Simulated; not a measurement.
Polarisabilities and homonuclear dispersion coefficients (atomic units). Code: a radial shooting solver on a logarithmic mesh with Libxc functionals. Model: scalar-relativistic Kohn-Sham, exchange-only LDA, spin-polarised, spherical densities, finite nucleus; open shells are filled with parallel spins first (spin-orbit coupling, left out, can overturn this in heavy ions); Fermi nuclear charge, rms radius of each element as measured or else 0.836 A^(1/3) + 0.57 fm. Response by self-consistent Sternheimer equations with the Hartree and adiabatic exchange-only LDA kernel, the relativistic mass of each level held fixed and spin-orbit coupling left out. For heavy and open-shell atoms this level of theory can miss by tens of per cent. "Uncoupled" leaves out the induced potential. Quadrupole and octupole values are given only where no p, d or f shell is open.

species      configuration  alpha1 (bohr^3)  alpha1, uncoupled     C6  recommended alpha1
Nb+               [Kr] 4d4            32.08              45.91  211.1                   -
Br       [Ar] 3d10 4s2 4p5            24.00              36.61  197.2            21 +/- 1
Ti+           [Ar] 3d2 4s1            44.57              63.18  281.7                   -
Zr3+              [Kr] 4d1            5.974              8.538  24.68                   -
Am+           [Rn] 5f7 7s1            60.78              116.3      -                   -
Ho2+             [Xe] 4f11            9.455              24.75  45.30                   -

Recommended values: Schwerdtfeger and Nagle, table of static dipole polarisabilities (2023 update), measured or computed.

Cost: 6 timed runs behind this needed 1.4 to 8 s of wall time each (median 2.5 s), on one thread (processor not recorded).
